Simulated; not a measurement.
A set of 12 reactions (group exchange), with CCSD(T)/CBS values in kJ/mol:

```tsv
reaction	ΔE
`C[CH](Cl)[GeH2][F]` + `[CH3][GaH2]` → `[CH3][GaH][GeH2][F]` + `CCCl`	-48.4
`[BH2][GeH2][CH3]` + `[SiH3][SiH2]Br` → `[BH2][GeH2][SiH2][SiH3]` + `CBr`	103.2
`C=C=C([SiH3])BF` + SiH₄ → `FB[SiH3]` + `C=C=C[SiH3]`	73.4
`C[BH][GeH3]` + `[SiH3][SiH3]` → `[SiH3][SiH2][BH][GeH3]` + CH₄	2.5
`F[SiH2]SS` + `[CH3][GeH3]` → `F[SiH2][CH2][GeH3]` + `SS`	51.7
`C/C=C/C(F)F` + `B[SiH2]N=C` → `B[SiH](C)N=C` + `C=CC(F)F`	-31.7
`CC[NH][AlH2]` + `[CH3][GaH2]` → `[AlH2][CH2][GaH2]` + `CCN`	75.9
`O[SiH2]C=S` + `[SiH3][SiH2]Cl` → `O[SiH2][SiH]([SiH3])Cl` + `C=S`	12.8
`[CH3][GeH]([F])[CH2]F` + `[NH2][GaH2]` → `[NH2][GaH][CH2]F` + `[CH3][GeH2][F]`	4.0
`C[Se]B(C)F` + `[BH2][AlH2]` → `C[Se][BH][AlH2]` + `CBF`	-45.8
`N[SiH](O)O` + `COC(C)=N` → `CO[Si](N)(O)O` + `CC=N`	-109.9
`[SeH][SiH]1BO1` + `O=CO` → `B1O[SiH2]1` + `O=C(O)[SeH]`	97.9
```

Isolated molecules relaxed with PBE0-D4/def2-TZVP; ΔE leaves out vibrations. CCSD(T)/CBS adds triple-zeta CCSD(T) − MP2 to the extrapolated MP2 energy (def2 sets, frozen cores). This one scheme is used for every species. DFT in def2-TZVPP. B3LYP here is the variant with VWN-RPA as its local correlation; programs differ in this. For Br, Ga, Ge, Se outer-core shells are correlated without core-valence functions, which leaves a few kJ/mol of doubt a bond. Scalar relativity is left out up to krypton. One conformer a species, not always the lowest.

(1) Give the mean, mean absolute and largest difference (level minus CCSD(T)/CBS, kJ/mol) for: PBE-D4, PBE0-D4, ωB97X-V, ωB97M-V, PBE, r2SCAN, B3LYP, HF/def2-TZVPP, MP2/def2-TZVPP, SCS-MP2/def2-TZVPP, CCSD(T)/def2-TZVPP, HF/def2-QZVPP, MP2/def2-QZVPP, HF/CBS(def2). (An estimate is asked.)

The largest T1 diagnostic in the set is 0.017, for `B1O[SiH2]1` (customary mark 0.02).

CCSD(T)/CBS is a level of theory with its own doubt, and the functionals carry their triple-zeta basis error, so these figures describe this set and don't rank the functionals.

## Answers

(1) The program gave:
```tsv
level	mean	mean absolute	largest
PBE-D4	-2.9	8.4	19.2
PBE0-D4	-1.4	5.2	12.0
ωB97X-V	1.5	3.5	9.2
ωB97M-V	2.1	2.9	6.2
PBE	-2.7	8.4	21.2
r2SCAN	0.1	4.0	10.9
B3LYP	-0.2	5.1	-15.1
HF/def2-TZVPP	4.6	8.1	18.7
MP2/def2-TZVPP	3.2	3.7	10.8
SCS-MP2/def2-TZVPP	2.9	3.7	6.9
CCSD(T)/def2-TZVPP	0.2	1.8	-4.2
HF/def2-QZVPP	4.6	8.3	19.4
MP2/def2-QZVPP	3.1	3.4	10.1
HF/CBS(def2)	4.6	8.3	19.5
```

Wall times of runs on species here (4 to 13 atoms): PBE-D4/def2-TZVPP single point (47 runs), 0.3 to 7 s each on 2 to 4 threads, plus one NVIDIA H100 GPU for one of the runs; wB97X-V/def2-TZVPP single point (47 runs), 0.75 to 15 s each on 2 to 4 threads, plus one NVIDIA H100 GPU for one of the runs; CCSD(T)/def2-QZVPP single point (9 runs), 4.8 s to 8 min each on 2 to 4 threads, plus one NVIDIA H100 GPU for 2 of the runs; PBE0-D4/def2-TZVP vibrational analysis (35 runs), 1.7 s to 5.4 min each on 2 to 4 threads. They ran on various AMD EPYC, Arm Neoverse and Intel Xeon processors (where recorded). Some hosts and some GPUs were shared, and the program was a development build.
